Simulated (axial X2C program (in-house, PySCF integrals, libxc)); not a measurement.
## Excited states of NhH by EOM-EE-CCSD

Computed with an axial X2C code built on PySCF integrals: two-component X2C with atomic mean-field Coulomb and Gaunt terms, Gaussian nuclei, basis Nh dyall-acv3z, H dyall-av3z with contracted cores.

R = 1.764 Å (near the PBE0 minimum at charge 0 of the determinant lowest at the starting distance; the state shown can have its own minimum elsewhere).

Vertical excitation energies from the closed-shell determinant state of NhH:

| Ω | excitation (eV) | cm⁻¹ | hole of the leading pair | particle of the leading pair | weight of the pair (for Ω = 0 its time-reversed partner can hold as much again) | singles weight |
| --- | --- | --- | --- | --- | --- | --- |
| 0⁻ | 2.649 | 21365 | 40% Nh pσ, 26% H sσ, 17% Nh pπ | 61% Nh pπ, 12% H sσ, 8% H pπ | 0.48 | 0.97 |
| 1 | 2.804 | 22612 | 40% Nh pσ, 27% H sσ, 17% Nh pπ | 61% Nh pπ, 12% H sσ, 8% H pπ | 0.95 | 0.96 |
| 0⁺ | 3.521 | 28395 | 40% Nh pσ, 22% H sσ, 17% Nh pπ | 66% Nh pπ, 9% Nh pσ, 9% H pπ | 0.47 | 0.95 |
| 2 | 4.672 | 37683 | 40% Nh pσ, 24% H sσ, 17% Nh pπ | 86% Nh pπ, 12% H pπ | 0.94 | 0.94 |
| 1 | 4.778 | 38540 | 40% Nh pσ, 24% H sσ, 17% Nh pπ | 87% Nh pπ, 11% H pπ | 0.94 | 0.95 |
| 0⁻ | 5.955 | 48033 | 40% Nh pσ, 25% H sσ, 17% Nh pπ | 48% Nh sσ, 29% H sσ, 10% Nh pσ | 0.47 | 0.95 |
| 1 | 5.973 | 48173 | 40% Nh pσ, 25% H sσ, 17% Nh pπ | 49% Nh sσ, 29% H sσ, 9% Nh pσ | 0.95 | 0.95 |
| 0⁺ | 6.156 | 49654 | 40% Nh pσ, 25% H sσ, 17% Nh pπ | 59% Nh sσ, 34% H sσ | 0.47 | 0.95 |
| 0⁻ | 6.805 | 54884 | 40% Nh pσ, 26% H sσ, 17% Nh pπ | 53% Nh pσ, 19% Nh dσ, 19% H sσ | 0.47 | 0.95 |
| 1 | 6.816 | 54978 | 40% Nh pσ, 26% H sσ, 17% Nh pπ | 55% Nh pσ, 18% H sσ, 18% Nh dσ | 0.95 | 0.95 |

This point took 55 s on 1 thread of Intel(R) Xeon(R) Processor @ 2.30GHz, with other jobs on the host.

Reference electrons by ω block (each with its −ω partner): 1/2: 30, 3/2: 17, 5/2: 8, 7/2: 2. 14 electrons of NhH correlated (inner shells frozen), 88 natural virtual spinors (a truncated set); levels can be off by some tenths of an eV. Roots sought by Ω: (0: 5, 1: 4, 2: 3, 3: 1); rows need 60 % singles weight and stop where some Ω has no more roots. Missing are any skipped roots, higher Ω and states of a further excitation; these come out far too high here and may in truth be low or lowest. T1 of the reference 0.014 (Lee–Taylor). Number of frozen shells: Nh 6 s, 5 p, 3 d, 2 f; H none.
